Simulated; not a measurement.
Compare A (`CN[AsH]O`) with its isomer B (`OCN[AsH2]`).

Program: an electronic-structure code. Geometries: PBE0-D4/def2-TZVP. ΔE: electronic, gas phase. CCSD(T)/CBS adds triple-zeta CCSD(T) − MP2 to the extrapolated MP2 energy (def2 sets, frozen cores). DFT in def2-TZVPP. B3LYP here is the variant with VWN-RPA as its local correlation; programs differ in this. For As outer-core shells are correlated without core-valence functions, which leaves a few kJ/mol of doubt a bond. Scalar relativity is left out up to krypton. Each species was taken in one conformer, which may not be the lowest.

(1) Which isomer does CCSD(T)/CBS put lower? Give the gap. (An estimate is asked.)

(2) Give E(B) − E(A) in kcal/mol with B2PLYP, PBE0-D4, r2SCAN-D4, B3LYP, PBE-D4, B3LYP-D4, HF/def2-TZVPP. (Best estimate.)

Largest T1 diagnostic: 0.012.

Answers

(1) Computed: A, by 16.2 kcal/mol.

(2) Computed: B2PLYP 16.7, PBE0-D4 14.8, r2SCAN-D4 15.9, B3LYP 16.1, PBE-D4 15.7, B3LYP-D4 16.3, HF/def2-TZVPP 14.2. None reverses the order clearly.

In def2-TZVPP, CCSD(T) changes the Hartree–Fock value by +1.3 kcal/mol (the triples alone add +0.3 kcal/mol) and MP2 changes it by +3.0 kcal/mol. From PBE to PBE0 (25 % exact exchange), in def2-TZVPP and without D4, E(B) − E(A) moves by −0.9 kcal/mol.

Wall times of runs on species here (10 atoms): PBE-D4/def2-TZVPP single point (2 runs), 1.8 to 3.4 s each; B3LYP-D4/def2-TZVPP single point (2 runs), 3.1 to 6.5 s each; r2SCAN-D4/def2-TZVPP single point (2 runs), 3 to 7 s each; CCSD(T)/def2-TZVPP single point (2 runs), 1.7 to 3.7 min each. They ran on 4 threads of AMD EPYC 7R43 or Arm Neoverse N1. The hosts were shared, and the program was a development build.
